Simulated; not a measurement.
Input:

```yaml
crystal:
  periodic: [false, false, false]
  atoms:
    - { symbol: Ge, position_ang: [-0.122646, -0.27775, -0.023697] }
    - { symbol: Cl, position_ang: [-0.34473, -0.530037, 2.12756] }
    - { symbol: Cl, position_ang: [1.985107, -0.535166, -0.504228] }
    - { symbol: H, position_ang: [-0.547741, 1.150966, -0.40809] }
    - { symbol: H, position_ang: [-0.883445, -1.442248, -0.696492] }
    - { symbol: S, position_ang: [1.587409, 2.767682, 1.485376] }
    - { symbol: H, position_ang: [2.401261, 1.83906, 0.908047] }
    - { symbol: H, position_ang: [1.114584, 1.839895, 2.364022] }
basis:
  gaussian: { orbitals: def2-SVP }
hamiltonian:
  xc: pbe
  dispersion: d4
neb:
  order_check: false
  images: 7
  f_tol: 0.05
  max_iterations: 60
  final_atoms:
    - { symbol: Ge, position_ang: [0.53612795, 0.30939608, -0.27161706] }
    - { symbol: Cl, position_ang: [-0.94206042, 0.49630551, 3.00370459] }
    - { symbol: Cl, position_ang: [1.59380904, 0.0225138, -2.15425124] }
    - { symbol: H, position_ang: [-0.85355508, 0.89891515, -0.58173045] }
    - { symbol: H, position_ang: [0.55721494, -1.03967772, 0.47446142] }
    - { symbol: S, position_ang: [1.60330713, 1.88880406, 0.94441482] }
    - { symbol: H, position_ang: [2.61300652, 1.05127482, 1.31366263] }
    - { symbol: H, position_ang: [0.08194893, 1.1848703, 2.5238533] }
  initial_path:
    images:
      - { positions_ang: [[-0.122646, -0.27775, -0.023697], [-0.34473, -0.530037, 2.12756], [1.985107, -0.535166, -0.504228], [-0.547741, 1.150966, -0.40809], [-0.883445, -1.442248, -0.696492], [1.587409, 2.767682, 1.485376], [2.401261, 1.83906, 0.908047], [1.114584, 1.839895, 2.364022]] }
      - { positions_ang: [[-0.09135987, -0.21108435, -0.01581408], [-0.26518637, -0.38416292, 2.23988493], [2.0148679, -0.41297804, -0.5549435], [-0.58858258, 1.17476258, -0.44312244], [-0.84560397, -1.40232816, -0.64359972], [1.52738137, 2.57938693, 1.30817094], [2.40385815, 1.77698619, 1.07634423], [1.03442437, 1.69181977, 2.28557763]] }
      - { positions_ang: [[-0.06007375, -0.14441869, -0.00793115], [-0.18564274, -0.23828884, 2.35220986], [2.04462879, -0.29079009, -0.605659], [-0.62942415, 1.19855916, -0.47815487], [-0.80776293, -1.36240833, -0.59070744], [1.46735374, 2.39109186, 1.13096589], [2.40645531, 1.71491239, 1.24464147], [0.95426474, 1.54374454, 2.20713326]] }
      - { positions_ang: [[-0.02878762, -0.07775304, -4.823e-05], [-0.10609911, -0.09241476, 2.46453479], [2.07438969, -0.16860213, -0.65637449], [-0.67026573, 1.22235574, -0.51318731], [-0.7699219, -1.32248849, -0.53781516], [1.40732611, 2.2027968, 0.95376083], [2.40905246, 1.65283858, 1.4129387], [0.87410511, 1.39566931, 2.12868888]] }
      - { positions_ang: [[0.0024985, -0.01108739, 0.00783469], [-0.02655548, 0.05345932, 2.57685972], [2.10415058, -0.04641418, -0.70708999], [-0.71110731, 1.24615232, -0.54821975], [-0.73208086, -1.28256865, -0.48492288], [1.34729848, 2.01450173, 0.77655577], [2.41164962, 1.59076477, 1.58123593], [0.79394548, 1.24759407, 2.05024451]] }
      - { positions_ang: [[0.13590586, 0.06903348, -0.06202825], [-0.25543172, 0.16417087, 2.68357093], [1.97656519, -0.02918218, -1.0688803], [-0.74671925, 1.15934303, -0.55659742], [-0.40975691, -1.22184592, -0.24507681], [1.41130064, 1.98307731, 0.81852053], [2.46198884, 1.45589229, 1.51434261], [0.61594634, 1.23191313, 2.16864671]] }
      - { positions_ang: [[0.26931323, 0.14915435, -0.13189119], [-0.48430795, 0.27488241, 2.79028215], [1.84897981, -0.01195019, -1.43067062], [-0.78233119, 1.07253374, -0.5649751], [-0.08743296, -1.16112319, -0.00523073], [1.4753028, 1.9516529, 0.8604853], [2.51232807, 1.3210198, 1.44744928], [0.4379472, 1.21623219, 2.28704891]] }
      - { positions_ang: [[0.40272059, 0.22927521, -0.20175412], [-0.71318419, 0.38559396, 2.89699337], [1.72139442, 0.0052818, -1.79246093], [-0.81794313, 0.98572445, -0.57335277], [0.23489099, -1.10040045, 0.23461534], [1.53930496, 1.92022848, 0.90245006], [2.56266729, 1.18614731, 1.38055595], [0.25994806, 1.20055124, 2.4054511]] }
      - { positions_ang: [[0.53612795, 0.30939608, -0.27161706], [-0.94206042, 0.49630551, 3.00370459], [1.59380904, 0.0225138, -2.15425124], [-0.85355508, 0.89891515, -0.58173045], [0.55721494, -1.03967772, 0.47446142], [1.60330713, 1.88880406, 0.94441482], [2.61300652, 1.05127482, 1.31366263], [0.08194893, 1.1848703, 2.5238533]] }
```

Run as:

```bash
$ dft run input.yaml --threads 2 --pin off --max-ram 3072MiB --backend cpu --events-out ev --progress --plain --runs-dir out
```

Hardware: 2 threads of Arm Neoverse V1, on a shared host.

Problem. Roughly how long does this run take, and how much memory?

Solution. 3.8 min, with a peak of 0.18 GiB, for 19 band iterations.
